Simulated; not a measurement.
All-electron atom: the protactinium ion Pa33+ in [Kr] 4d10 4f12 (the NIST ground configuration). Method: scalar-relativistic Kohn-Sham, exchange-only LDA, spin-polarised, spherical densities, point nucleus; open shells are filled with parallel spins first (spin-orbit coupling, left out, can overturn this in heavy ions); computed with a radial shooting solver on a logarithmic mesh with Libxc functionals.

Unscreened Slater integrals over Kohn-Sham orbitals (hartree). They are taken over the spin-up orbitals. Empty in this configuration: 5s.

integral,value
"F0(4f,4f)",2.6815
"F2(4f,4f)",1.4059
"F4(4f,4f)",0.91354
"F6(4f,4f)",0.66708
"F0(4f,4d)",2.5969
"F2(4f,4d)",1.2973
"F4(4f,4d)",0.84277
"G1(4f,4d)",1.3907
"G3(4f,4d)",0.93806
"G5(4f,4d)",0.68274
"F0(4f,4p)",2.6280
"F2(4f,4p)",1.3321
"G2(4f,4p)",1.0995
"G4(4f,4p)",0.79350
"F0(4f,5s)",1.7727
"G3(4f,5s)",0.20508
"F0(4d,4d)",2.5575
"F2(4d,4d)",1.3059
"F4(4d,4d)",0.88440
"F0(4d,4p)",2.5838
"F2(4d,4p)",1.3278
"G1(4d,4p)",1.6681
"G3(4d,4p)",1.0599
"F0(4d,5s)",1.7603
"G2(4d,5s)",0.21271
"F0(4p,4p)",2.6166
"F2(4p,4p)",1.3658
"F0(4p,5s)",1.7689
"G1(4p,5s)",0.17789
"F0(5s,5s)",1.4816

Derived for the open shells (J is the average intra-shell exchange parameter used in DFT+U). 4f: F4/F2 = 0.650, F6/F2 = 0.474, J = (286 F2 + 195 F4 + 250 F6)/6435 = 0.1161 hartree.

The calculation behind this took 0.24 s (wall time) on one thread (processor not recorded).
